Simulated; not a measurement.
All-electron atom: Md52+ in [Kr] 4d10 4f3. Calculated with a radial shooting solver on a logarithmic mesh with Libxc functionals: scalar-relativistic Kohn-Sham, LB94 model potential, spin-polarised, spherical densities, finite nucleus; open shells are filled with parallel spins first (spin-orbit coupling, left out, can overturn this in heavy ions); Fermi nuclear charge, rms radius 5.89 fm (estimated from 0.836 A^(1/3) + 0.57 fm).

Unscreened Slater integrals over Kohn-Sham orbitals (eV). They are taken over the spin-up orbitals.

integral,value
"F0(4f,4f)",94.237
"F2(4f,4f)",50.679
"F4(4f,4f)",33.274
"F6(4f,4f)",24.413
"F0(4f,4d)",88.982
"F2(4f,4d)",44.150
"F4(4f,4d)",28.607
"G1(4f,4d)",44.041
"G3(4f,4d)",30.774
"G5(4f,4d)",22.729
"F0(4f,4p)",89.169
"F2(4f,4p)",44.830
"G2(4f,4p)",34.847
"G4(4f,4p)",25.771
"F0(4f,4s)",92.831
"G3(4f,4s)",33.053
"F0(4d,4d)",86.116
"F2(4d,4d)",43.778
"F4(4d,4d)",29.799
"F0(4d,4p)",86.177
"F2(4d,4p)",44.023
"G1(4d,4p)",54.876
"G3(4d,4p)",35.104
"F0(4d,4s)",89.146
"G2(4d,4s)",44.229
"F0(4p,4p)",86.490
"F2(4p,4p)",44.898
"F0(4p,4s)",89.409
"G1(4p,4s)",59.191
"F0(4s,4s)",92.815

Derived for the open shells (J is the average intra-shell exchange parameter used in DFT+U). 4f: F4/F2 = 0.657, F6/F2 = 0.482, J = (286 F2 + 195 F4 + 250 F6)/6435 = 4.209 eV.

Run time: the calculation behind this took 0.22 s on one thread (processor not recorded).
